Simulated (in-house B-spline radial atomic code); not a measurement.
Radial electron density of Bk¹⁸⁺, [Xe] 4f14 5d10 6s1. Computed with an all-electron radial atomic-structure program (B-spline basis): scalar-relativistic (X2C) CAM-B3LYP, spin-polarised, spherical fractional occupations, Fermi nucleus of rms radius 5.81532 fm.

One-electron X2C: radii and densities carry no picture-change correction, so inner-shell <1/r> comes out high (for 1s by about 2 % at Z = 33, 5 % at 54, 10 % at 75, 30 % at 118) and <r> low.

Columns: r (bohr), 4πr²n(r) (electrons per bohr), bar.

```
0.000206    8.863 ##
0.000254    11.42 ###
0.000313    14.57 ###
0.000386    18.48 ####
0.000476    23.29 #####
0.000587    29.18 #######
0.000724    36.34 ########
0.000892    44.87 ##########
  0.0011    55.02 ############
 0.00136    66.95 ###############
 0.00167    80.04 ##################
 0.00206    94.72 #####################
 0.00254    110.1 #########################
 0.00313    125.2 ############################
 0.00386    138.9 ###############################
 0.00476    149.3 ##################################
 0.00587    154.7 ###################################
 0.00724    153.8 ###################################
 0.00892    146.7 #################################
   0.011    135.9 ###############################
  0.0136    126.1 #############################
  0.0167    124.3 ############################
  0.0206    135.5 ###############################
  0.0254    158.6 ####################################
  0.0313    183.5 ##########################################
  0.0386    194.3 ############################################
  0.0476    182.4 #########################################
  0.0587    159.8 ####################################
  0.0723    153.1 ###################################
  0.0892    172.1 #######################################
    0.11    187.9 ###########################################
   0.136      166 ######################################
   0.167    127.1 #############################
   0.206      119 ###########################
   0.254    136.7 ###############################
   0.313      126 #############################
   0.386     82.4 ###################
   0.476    51.52 ############
   0.587     44.3 ##########
   0.723    36.17 ########
   0.891    20.46 #####
     1.1    7.735 ##
    1.35    2.109 
    1.67   0.3558 
    2.06  0.03263 
    2.54 0.001227 
    3.13 1.504e-05 
    3.86 3.606e-08
```

On this grid the curve has 4 maxima, near 0.00587, 0.0386, 0.11, 0.254 bohr.

The 5d down radial function P(r) = rR(r), positive near the nucleus:

```csv
r (bohr),P
0.00386,0.001513
0.00587,0.004367
0.00892,0.01239
0.0136,0.03421
0.0206,0.08739
0.0313,0.2024
0.0476,0.3948
0.0723,0.5685
0.11,0.4177
0.167,-0.2729
0.254,-0.8045
0.386,-0.03117
0.587,1.233
0.891,1.132
1.35,0.3146
2.06,0.01947
```

The run behind this took 1.1 s of wall time on one thread (processor not recorded).
